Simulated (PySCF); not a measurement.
Calculation: PBE-D3(BJ)/def2-TZVP // PBE-D3(BJ)/def2-SVP in PySCF. Gas-phase values, no solvent. 

Reference species: [Ti(CH3)3(Br)] (neutral, multiplicity 1).

The HOMO is -6.57 eV, the coordination number is 4 and the LUMO comes out as -3.27 eV.

Changed species: [Ti(CH3)(Br)3] (3 of 4 CH3 replaced by Br; the reference has 1 of 4 CH3 replaced by Br).

### Question
Give the shifts of the HOMO, coordination number and LUMO.

### Answer
the HOMO falls by 0.75 eV, to -7.32 eV; the coordination number hardly moves; the LUMO decreases by 0.88 eV, to -4.15 eV.
